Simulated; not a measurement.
Reactions of `B[Si](B)(C)[SiH3]`.

Program: an electronic-structure code. Geometries: PBE0-D4/def2-TZVP. ΔE: electronic, gas phase. CCSD(T)/CBS is the MP2 limit (def2-TZVPP, def2-QZVPP) plus CCSD(T) − MP2 in def2-TZVPP, frozen cores. This one scheme is used for every species. Elements past krypton have def2 core potentials. For Sn outer-core shells are correlated without core-valence functions, which leaves a few kJ/mol of doubt a bond. One conformer a species, not always the lowest. Close contacts that the SMILES don't draw, and that count in the energies: H···B 1.31 Å in `B[Si](B)(C)[SiH3]`.

**Question.** Order these by ΔE at CCSD(T)/CBS, lowest first. (Best estimate.)
A. `B[Si](B)(C)[SiH3]` + `[AlH2][SH]` → `B[S][AlH2]` + `B[SiH](C)[SiH3]`
B. `B[Si](B)(C)[SiH3]` + `NCCN` → `BNCCN` + `B[SiH](C)[SiH3]`
C. `B[Si](B)(C)[SiH3]` + `CC(O)F` → `BOC(C)F` + `B[SiH](C)[SiH3]`
D. `B[Si](B)(C)[SiH3]` + `C[SiH2]F` → `B[SiH](C)[SiH3]` + `BC[SiH2]F`
E. `B[Si](B)(C)[SiH3]` + `CF` → `BC` + `B[Si](C)(F)[SiH3]`
F. `B[Si](B)(C)[SiH3]` + `N=CF` → `BN=CF` + `B[SiH](C)[SiH3]`
G. `B[Si](B)(C)[SiH3]` + `[CH3][SnH2][CH3]` → `B[SiH](C)[SiH3]` + `B[CH2][SnH2][CH3]`

**Answer.** E (-2.13 eV), B (-1.48 eV), C (-1.21 eV), F (-0.93 eV), A (-0.65 eV), G (-0.20 eV), D (+0.04 eV).

Largest T1 diagnostic: 0.015, for `BN=CF`.

Wall-clock times of runs on species here (5 to 15 atoms): PBE0-D4/def2-TZVPP single point (17 runs), 0.55 to 10 s each on 2 to 4 threads; CCSD(T)/def2-TZVPP single point (17 runs), 1.5 s to 16 min each on 2 to 4 threads, plus one NVIDIA H100 GPU for one of the runs. They ran on various AMD EPYC, Arm Neoverse and Intel Xeon processors (where recorded). Some hosts and some GPUs were shared, and the program was a development build.
